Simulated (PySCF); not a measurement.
Theory: core-valence-separated Tamm–Dancoff BHandHLYP/aug-pcX-1 (pcseg-1 on H, def2-SVPD on Si) in PySCF, non-relativistic, gas phase, PBE0-D3(BJ)/def2-SVP geometry. Absolute energies from this functional tend to lie a few eV below measured edges; no shift was applied.

Main lines of an unknown, eV (oscillator strength): C K: 282.2 (0.057), 282.3 (0.059), 282.7 (0.037), 282.8 (0.068), 285.8 (0.010); O K: 532.6 (0.010), 533.9 (0.014), 534.2 (0.007), 534.4 (0.013), 534.4 (0.019). Listed: the first five lines at most of each edge with a tenth or more of its strongest line's intensity; roots within 0.03 eV on the same or equivalent atoms are summed. Only the lowest roots were sought, and the top ones are left out.

**Question.** Which candidate gives them?
A. `C1[SiH2][C@@H]1/C=C\OC`
B. `C=C/C=C\CO[SiH3]`
C. `[SiH3]OC[C@]12C[C@H]1C2`
D. `CC#C[Si@@H](O)CC`

**Answer.** B. 

- `C=C/C=C\CO[SiH3]`: C K: 282.2 (0.057), 282.3 (0.059), 282.7 (0.037), 282.8 (0.068), 285.8 (0.010); O K: 532.6 (0.010), 533.9 (0.014), 534.2 (0.007), 534.4 (0.013), 534.4 (0.019). First C line listed at 282.2 eV, hole on the terminal =CH2 carbon (1s→π*); first O line listed at 532.6 eV, hole on the silyl ether oxygen.
- `[SiH3]OC[C@]12C[C@H]1C2`: C K: 286.0 (0.031), 286.1 (0.038), 286.2 (0.026), 286.2 (0.021), 286.2 (0.083); O K: 532.5 (0.010), 533.8 (0.011), 534.0 (0.011), 534.2 (0.011), 534.4 (0.015). First C line listed at 286.0 eV, hole on the sp3 carbon at a ring junction; first O line listed at 532.5 eV, hole on the silyl ether oxygen.
- `CC#C[Si@@H](O)CC`: C K: 282.9 (0.046), 282.9 (0.049), 283.3 (0.058), 283.5 (0.059), 285.2 (0.011); O K: 531.7 (0.017), 533.4 (0.026), 533.8 (0.006), 534.3 (0.009), 534.6 (0.008). First C line listed at 282.9 eV, hole on the alkyne carbon (1s→π*); first O line listed at 531.7 eV, hole on the silanol oxygen.
- `CO/C=C\[C@@H]1C[SiH2]1`: C K: 283.3 (0.056), 284.4 (0.064), 284.7 (0.028), 284.8 (0.036), 285.6 (0.018); O K: 533.8 (0.011), 534.1 (0.013), 534.3 (0.006), 535.0 (0.002), 535.6 (0.002). First C line listed at 283.3 eV, hole on the alkene CH carbon (1s→π*); first O line listed at 533.8 eV, hole on the ether oxygen.

One conformer each; other structures than these candidates weren't tested.

Shape of the structure used: `[CH2:1]=[CH:2]/[CH:3]=[CH:4]\[CH2:5][O:6][SiH3:7]`: C1–C2–C3–C4 -179°, C3–C4–C5–O6 -178°, C4–C5–O6–Si7 -175°.

Cost: 4 timed runs behind this (inputs of 17 atoms) took 24 to 63 s of wall time each, on one thread of Arm Neoverse N1 or Arm Neoverse V2. The hosts were shared with other jobs.
